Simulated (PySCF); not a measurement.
## Relativistic effects on the NMR shieldings of (Me)3Hf-O-SiH3

Cartesian coordinates in Å; atom numbers follow the order of the lines, from 1:
```xyz
18

Hf   -0.291    0.021   -0.232
C    -0.664    2.156   -0.702
C    -2.190   -0.840    0.528
C     0.196   -0.989   -2.146
O     1.167   -0.154    1.044
Si    2.410   -0.302    2.135
H     0.245    2.683   -1.046
H    -1.055    2.718    0.166
H    -1.416    2.245   -1.509
H    -2.096   -1.415    1.465
H    -2.928   -0.036    0.712
H    -2.634   -1.516   -0.228
H     0.512   -2.040   -2.014
H    -0.691   -0.998   -2.809
H     1.005   -0.475   -2.696
H     2.063    0.410    3.402
H     3.658    0.292    1.569
H     2.652   -1.745    2.438
```

Level of theory for the GIAO shieldings: PBE0/pcSseg-1 (x2c-TZVPall-2c with s functions decontracted on Hf), no solvent, Gaussian nuclear model, PBE0-D3(BJ)/def2-SVP geometry (PySCF 2.14.0).

Equivalent atoms are averaged.

Isotropic shieldings, scalar-relativistic X2C:
```json
{"atoms": "Hf1", "σ (ppm)": "1554"}
{"atoms": "O5", "σ (ppm)": "109.6"}
{"atoms": "C2/C3/C4", "σ (ppm)": "153.2"}
{"atoms": "H7/H8/H9/H10/H11/H12/H13/H14/H15", "σ (ppm)": "30.66"}
{"atoms": "H16/H17/H18", "σ (ppm)": "26.04"}
```

(1) Give the shieldings of the two-component calculation and the changes.

(2) How much does spin–orbit coupling lower the total energy, and what happens to the HOMO–LUMO gap?

## Answers

(1) 
```tsv
atoms	place against the nearest atom past Zn	spin change	σ, full (ppm)
Hf1	itself	+3074	4628
O5	bonded	-31.8	77.8
C2/C3/C4	bonded	-33.4	119.8
H7/H8/H9/H10/H11/H12/H13/H14/H15	2 bonds away	+0.14	30.80
H16/H17/H18	3 bonds away	-0.29	25.76
```

Spin change: spin–orbit X2C less spin-free X2C; at a heavy nucleus it also holds the spin-dependent field terms, which shield all compounds of the element alike (a few ppm at F already). Among H and C the largest spin change is at C2/C3/C4 (bonded): deshielded by 33.4 ppm, so its chemical shift rises against a spin-free estimate.

(2) With screened-nuclear spin–orbit coupling the energy falls by 267.2 eV, nearly all of it in the cores of the heavy atoms; the gap goes from 7.02 to 6.92 eV.

Of two timed runs behind this (inputs of 18 atoms), the shorter needed 2.5 min of wall time and the longer 9.9 min, on one thread of Arm Neoverse V1. The hosts were shared, so the times are rough.
